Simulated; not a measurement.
Computed with an electronic-structure code on PBE0-D4/def2-TZVP structures; ΔE is electronic, products minus reactants. CCSD(T)/CBS adds triple-zeta CCSD(T) − MP2 to the extrapolated MP2 energy (def2 sets, frozen cores). This one scheme is used for every species. Functionals use def2-TZVPP. One conformer a species, not always the lowest.

Consider the hydrogenolysis of the Si–O bond: `O[SiH2]CBS` + H₂ → `[SiH3]CBS` + H₂O.

```csv
level,ΔE (eV)
PBE0-D4,0.67
ωB97M-V,0.75
```

**Question.** What does CCSD(T)/CBS give? (Best estimate.)

**Answer.** Computed: +0.72 eV. The listed levels differ from it by -0.05, 0.03 eV.

Largest T1 diagnostic among the species: 0.013.

In def2-TZVPP, CCSD(T) changes the Hartree–Fock value by +0.03 eV (the triples alone add +0.02 eV) and MP2 changes it by +0.10 eV. The D4 term adds +0.05 eV with B3LYP and +0.03 eV with PBE0; it sums over pairs of atoms, weighted by their polarisabilities, and B3LYP, whose exchange is more repulsive, gets the larger term.

B3LYP here is the variant with VWN-RPA as its local correlation; programs differ in this.

CCSD(T)/CBS has its own doubt, a few kJ/mol and more with outer-core shells, so smaller differences from it don't rank the levels.

Wall times of runs on species here (2 to 12 atoms): B97M-V/def2-TZVPP single point (3 runs), 0.15 to 15 s each on 2 threads; CCSD(T)/def2-TZVPP single point (4 runs), 0.1 s to 7.6 min each on 2 to 4 threads. They ran on AMD EPYC 9R45 or Arm Neoverse V1 (where recorded). Some hosts were shared with other jobs. The program was a development build.
